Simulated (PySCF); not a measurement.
B(H)2(PH2) (BH4P), SMILES BP. Heavy atoms are numbered as in [BH2:1][PH2:4]. Hydrogens are named by the atom that carries them.

Geometry optimised at B3LYP-D3(BJ)/def2-TZVP.

All values below come from ωB97X/def2-TZVPD (PySCF).

ESP charges are fitted to the potential on shells at 1.4 to 2.0 van der Waals radii. Atomic charges (e), one atom of each kind:

```csv
atom,IAO,ESP fit,meta-Löwdin
B1 (BH2),[?],0.10,-0.16
H on B1,[?],-0.03,0.03
P4 (PH2),[?],-0.23,0.06
H on P4,[?],0.10,0.02
```

Question: Complete the blanks. (Estimate from the structure and the level; the computed values follow.)

Answer: 
- B1 (BH2), IAO: -0.19
- H on B1, IAO: 0.03
- P4 (PH2), IAO: 0.15
- H on P4, IAO: -0.01
